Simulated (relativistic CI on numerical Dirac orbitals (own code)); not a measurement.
**Electric-dipole transitions in Cm45+**

These numbers are calculated, not measured: Dirac-Coulomb-Breit CI, separate exchange-only KLI orbitals for each configuration, model QED, unscaled Slater integrals (own radial code, finite nucleus).

Configurations in the expansion (outside the closed core [Ar] 3d10 4p6 4d10): 4s2 4f5, 4s2 4f4 5s, 4s2 4f4 5p, 4s2 4f3 5s2, 4s 4f6, 4s2 4f3 5s 5p, 4s2 4f3 5p2, 4s2 4f4 6s. Levels of other configurations are missing.

```tsv
λ vac (Å)	Lower	Upper	A (s⁻¹)	gf	Branching (%)
31.291	4s2 4f5 4G°_9/2 [11]	4s2 4f4 5s 4I_9/2 [200]	2.68e+04	3.94e-08	0.0
31.914	4s2 4f5 4I°_9/2 [15]	4s2 4f4 5s 6I_7/2 [199]	3.35e+05	4.09e-07	0.8
32.176	4s2 4f5 2G°_7/2 [22]	4s2 4f4 5s 6I_7/2 [199]	1.86e+05	2.31e-07	0.5
32.298	4s2 4f5 6F°_9/2 [25]	4s2 4f4 5s 4I_9/2 [200]	7.73e+04	1.21e-07	0.1
32.489	4s2 4f5 4H°_9/2 [29]	4s2 4f4 5s 6I_7/2 [199]	2.04e+06	2.59e-06	5.2
32.613	4s2 4f5 4F°_9/2 [38]	4s2 4f4 5s 4I_9/2 [200]	1.54e+04	2.45e-08	0.0
33.154	4s2 4f5 4F°_9/2 [47]	4s2 4f4 5s 6I_7/2 [199]	5.31e+04	7.00e-08	0.1
33.208	4s2 4f5 4G°_7/2 [49]	4s2 4f4 5s 6I_7/2 [199]	1.17e+05	1.55e-07	0.3
33.527	4s2 4f5 4G°_9/2 [56]	4s2 4f4 5s 6I_7/2 [199]	3.24e+05	4.37e-07	0.8
33.607	4s2 4f5 4H°_7/2 [60]	4s2 4f4 5s 4I_9/2 [200]	5.35e+04	9.05e-08	0.1
33.619	4s2 4f5 6P°_7/2 [57]	4s2 4f4 5s 6I_7/2 [199]	7.55e+04	1.02e-07	0.2
33.923	4s2 4f5 2H°_9/2 [66]	4s2 4f4 5s 6I_7/2 [199]	9.11e+04	1.26e-07	0.2
34.668	4s2 4f5 4F°_7/2 [97]	4s2 4f4 5s 6I_7/2 [199]	1.29e+05	1.86e-07	0.3
34.973	4s2 4f5 2H°_9/2 [109]	4s2 4f4 5s 6I_7/2 [199]	1.96e+05	2.87e-07	0.5
35.332	4s2 4f5 2G°_9/2 [119]	4s2 4f4 5s 6I_7/2 [199]	2.86e+04	4.28e-08	0.1
35.403	4s2 4f5 4H°_11/2 [125]	4s2 4f4 5s 4I_9/2 [200]	1.46e+04	2.75e-08	0.0
35.898	4s2 4f5 2H°_9/2 [136]	4s2 4f4 5s 6I_7/2 [199]	1.58e+04	2.44e-08	0.0
36.715	4s2 4f5 2H°_11/2 [160]	4s2 4f4 5s 4I_9/2 [200]	1.83e+04	3.70e-08	0.0
37.097	4s2 4f5 2H°_11/2 [170]	4s2 4f4 5s 4I_9/2 [200]	1.94e+04	4.01e-08	0.0
38.249	4s2 4f5 2F°_5/2 [183]	4s2 4f4 5s 6I_7/2 [199]	4.44e+04	7.80e-08	0.1
```

Terms are leading LS components. Brackets give the number of a level in order of energy, since labels repeat. The list gives strong lines, with weight on those to low levels, without lines whose two gauges differ by over a factor of 2.5, among the lowest 200 of 2907 levels, so that lines to higher ones, which can be the strongest, are missing. Levels whose partners in the same complex of configurations lie outside the list can be far off, and so can their lines. Rates are taken at the computed energies, electric ones in the length gauge.

At this charge energies of transitions that change n are usually good to better than 1 %, and those within a shell (Δn = 0) to a few per cent.

LS names give the leading component of a level, which can be under half, so a name can repeat, a term be missing and a line seem to break the LS rules.

Time and hardware: the run behind this took 1.2 s of wall time on one thread (processor not recorded).
